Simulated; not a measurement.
Ideal-gas functions of B2F2H2, SMILES `FBBF` at 600 K and 1 bar, from a frequency run at PBE0-D4/def2-TZVP.

Molar mass 61.64 g/mol, point group C2 (symmetry number 2), electronic degeneracy 1, moments of inertia 17.733, 137.232, 141.564 u Å². Harmonic wavenumbers (cm⁻¹, unscaled): 90, 237, 283, 664, 866, 905, 1102, 1117, 1286, 1394, 2551, 2567.

Use S(trans) = R[1.5 ln M + 2.5 ln T − 1.1517]; rotational temperatures θ = 24.2544 K / I; S(rot) = R[ln(√π/σ · √(T³/θAθBθC)) + 1.5]; for each mode x = 1.438777 ν̃/T, S = R[x/(eˣ − 1) − ln(1 − e⁻ˣ)] and H = RT x/(eˣ − 1); 1 cm⁻¹ = 0.0119627 kJ/mol; R = 8.31446 J/(mol·K).

Task: By hand: the entropy, in J/(mol·K).

Result: Translation 174.8. Rotation: θ = 1.3678, 0.1767, 0.1713 K, giving 104.5. Vibration, mode by mode: 21.08, 13.12, 11.70, 5.27, 3.59, 3.33, 2.30, 2.23, 1.62, 1.32, 0.13, 0.13, in all 65.8. Electronic 0.0. Sum 345.1 J/(mol·K).

Task: By hand: H − E and G − E in kJ/mol, counted from the electronic energy.

Result: Zero-point energy ½ × 13062 × 0.0119627 = 78.1; thermal vibration 20.0; translation, rotation and pV give 4 RT = 20.0. H − E = 118.1 kJ/mol, and G − E = 118.1 − 600 × 345.1/1000 = -89.0 kJ/mol.

Vibration gives 19 % of the entropy, 21.1 J/(mol·K) of it from the mode under 150 cm⁻¹: soft modes count most, and the harmonic formula is weakest for them. The sum counts one conformer and one mirror image; others add a mixing term.

Wall-clock times of runs on this molecule (6 atoms): PBE0-D4/def2-TZVP vibrational analysis, 20 s; PBE0-D4/def2-TZVP relaxation, 28 s. They ran on 2 threads of Arm Neoverse V2. The hosts were shared with other jobs. The program was a development build.
